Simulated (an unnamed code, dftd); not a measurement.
Species: SiCl$_{2}$, charge 0, triplet. SiCl2 (SMILES [Si](Cl)Cl, triplet).
B3LYP-D3(BJ)/def2-TZVP minimum from the unnamed code:
```
Si
Cl 1 2.0628
Cl 1 2.0628 2 118.36
```
Charge 0, spin multiplicity 3.

Quantity: atomisation energy (electronic, to ground-state atoms), in kcal/mol. Radicals and triplets start from unrestricted determinants; spin-orbit coupling is neglected. Cores are frozen in correlated methods. Rows without X2C or -DK are non-relativistic. CBS(X,Y): correlation extrapolated as X^-3, Hartree-Fock from the larger set (Q,5: extrapolated as (X+1)exp(-9√X)). A bracket is a step between two methods taken in the basis named. Functionals run without relativity, which enters their misses. '+ core + X2C': CCSD(T) terms for core correlation (cc-pwCVTZ, 1s frozen past Ne) and scalar relativity (cc-pVTZ-DK). The ground state of SiCl2 is a singlet. The triplet here is an excited state, so its atomisation energy is smaller than the ground state's; it is the lowest triplet solution found.

Compared with CCSD(T)/CBS(cc-pV(Q+d)Z,cc-pV(5+d)Z) + [CCSDT(Q) - CCSD(T)]/cc-pV(D+d)Z + core + X2C (unnamed code): 154.6 kcal/mol.

Costs are rough ratios of core time, to one figure, on one kind of shared machine, summed over the single points of the molecules; atoms, geometries and frequencies are left out. The first row took roughly 10 core seconds; short runs hold start-up time.

```csv
level,program,cost relative to the first row,difference (kcal/mol)
r2SCAN-D3(BJ)/def2-TZVPD,unnamed code + dftd3,1,10.4
CAM-B3LYP/def2-TZVPD,unnamed code,1,-6.7
wB97M-V/def2-TZVPD,unnamed code,2,-1.4
CCSD(T)/cc-pV(T+d)Z,unnamed code,3,-10.6
"CCSD(T)/CBS(cc-pV(T+d)Z,cc-pV(Q+d)Z)",unnamed code,20,0.2
CCSDT(Q)/cc-pV(D+d)Z,unnamed code,40,-25.6
```

The dearest row costs roughly 40 times the first. Costs within a factor of two don't rank. The table holds for this case alone.
